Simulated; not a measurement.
The gradient vanishes at this geometry of SnF2 (point group C2v).

```xyz
3

Sn     0.1718    -0.1339     0.8363
F      0.6058     1.3202    -0.3596
F     -0.7775    -1.1863    -0.4767
```
Charge 0, spin multiplicity 1.

**Question.** A frequency calculation with CAM-B3LYP/def2-TZVP with def2 ECPs, restricted follows. What does it show?

**Answer.** Minimum. Vibrational wavenumbers (cm⁻¹): 195, 592, 612.
